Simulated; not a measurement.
Series SiMe3X: binding per atom (eV) at several levels, gas phase, relaxed structures. Binding counts from free atoms in the multiplicity of their measured ground term, without zero-point energy. The structures are stationary points that may keep the symmetry of their start.

```
                    species    state            geometry  PBE-D4/def2-SVP  PBE-D4/def2-TZVP  r2SCAN-D4/def2-TZVP  PBE0-D4/def2-SVP  PBE0-D4/def2-TZVP
           SiHMe3 (C3H10Si)  singlet     PBE-D4/def2-SVP             3.86              3.85                 3.83              3.84               3.83
         SiClMe3 (C3H9ClSi)  singlet     PBE-D4/def2-SVP             3.94              3.93                 3.90              3.91               3.90
      Si(OMe)Me3 (C4H12OSi)  singlet  r2SCAN-D4/def2-SVP             4.05              4.04                 4.00              4.01               4.00
     SiMe3(NHMe) (C4H13NSi)  singlet     PBE-D4/def2-SVP             3.98              3.96                 3.91              3.94               3.92
          SiEtMe3 (C5H14Si)  singlet     PBE-D4/def2-SVP             4.03              4.01                 3.97              4.01               3.98
Si(eta1-allyl)Me3 (C6H14Si)  singlet     PBE-D4/def2-SVP             4.18              4.15                 4.10              4.14               4.11
    Si(NMeEt)Me3 (C6H17NSi)  singlet     PBE-D4/def2-SVP             4.07              4.04                 3.99              4.03               4.00
    SiMe3(NHtBu) (C7H19NSi)  singlet  r2SCAN-D4/def2-SVP             4.12              4.09                 4.04              4.08               4.05
```

Cost: 88 timed runs behind this (inputs of 14 to 28 atoms) took 0.8 to 69 s of wall time each (median 8 s), on 2 to 4 threads of various AMD EPYC, Arm Neoverse and Intel Xeon processors, plus one NVIDIA H100 GPU for 34 of the runs. The hosts and some GPUs were shared, so the times are rough. The program was a development build.
